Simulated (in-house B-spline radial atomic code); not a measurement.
Spin-orbit splittings of orbital energies (j = l + 1/2 less j = l - 1/2) and ratios of mean radii (lower j over upper j) along the 8-electron series, configuration [He] 2s2 2p4. Computed with a radial B-spline atomic code at the basis-set limit: Dirac-Hartree-Fock, average of the configuration, finite nuclei.

```json
{"ion": "Ra80+", "Z": "88", "splitting of 2p (eV)": "3244.65", "radius ratio of 2p": "0.84098"}
{"ion": "Ac81+", "Z": "89", "splitting of 2p (eV)": "3427.34", "radius ratio of 2p": "0.83665"}
{"ion": "Th82+", "Z": "90", "splitting of 2p (eV)": "3618.92", "radius ratio of 2p": "0.83223"}
{"ion": "Pa83+", "Z": "91", "splitting of 2p (eV)": "?", "radius ratio of 2p": "?"}
{"ion": "U84+", "Z": "92", "splitting of 2p (eV)": "4030.92", "radius ratio of 2p": "0.82312"}
{"ion": "Np85+", "Z": "93", "splitting of 2p (eV)": "4252.35", "radius ratio of 2p": "0.81841"}
{"ion": "Pu86+", "Z": "94", "splitting of 2p (eV)": "4484.39", "radius ratio of 2p": "0.81362"}
{"ion": "Am87+", "Z": "95", "splitting of 2p (eV)": "4727.97", "radius ratio of 2p": "0.80872"}
{"ion": "Cm88+", "Z": "96", "splitting of 2p (eV)": "4983.67", "radius ratio of 2p": "0.80371"}
{"ion": "Bk89+", "Z": "97", "splitting of 2p (eV)": "?", "radius ratio of 2p": "?"}
{"ion": "Cf90+", "Z": "98", "splitting of 2p (eV)": "5533.14", "radius ratio of 2p": "0.79339"}
{"ion": "Es91+", "Z": "99", "splitting of 2p (eV)": "5828.39", "radius ratio of 2p": "0.78806"}
{"ion": "Fm92+", "Z": "100", "splitting of 2p (eV)": "6138.17", "radius ratio of 2p": "0.78262"}
{"ion": "Md93+", "Z": "101", "splitting of 2p (eV)": "?", "radius ratio of 2p": "?"}
{"ion": "No94+", "Z": "102", "splitting of 2p (eV)": "6804.83", "radius ratio of 2p": "0.77137"}
{"ion": "Lr95+", "Z": "103", "splitting of 2p (eV)": "7163.17", "radius ratio of 2p": "0.76556"}
{"ion": "Rf96+", "Z": "104", "splitting of 2p (eV)": "7539.65", "radius ratio of 2p": "0.75962"}
{"ion": "Db97+", "Z": "105", "splitting of 2p (eV)": "7935.14", "radius ratio of 2p": "0.75355"}
{"ion": "Sg98+", "Z": "106", "splitting of 2p (eV)": "8350.69", "radius ratio of 2p": "0.74733"}
```

Fill in the row of Pa83+.

splitting of 2p (eV): 3820.07; radius ratio of 2p: 0.82772.

Fill in the row of Bk89+.

splitting of 2p (eV): 5251.82; radius ratio of 2p: 0.79861.

Fill in the row of Md93+.

splitting of 2p (eV): 6463.4; radius ratio of 2p: 0.77706.

With what power of Z does the column «splitting of 2p (eV)» change over this range?

A fit of the logarithm of its size against log Z from Z = 88 to 106 has slope 5.08. An unscreened hydrogenic electron would give 4 at low Z; screening and relativity both raise the apparent power.

Timing: 19 timed runs behind this took 0.12 to 0.68 s of wall time each (median 0.36 s), on one thread (processor not recorded).
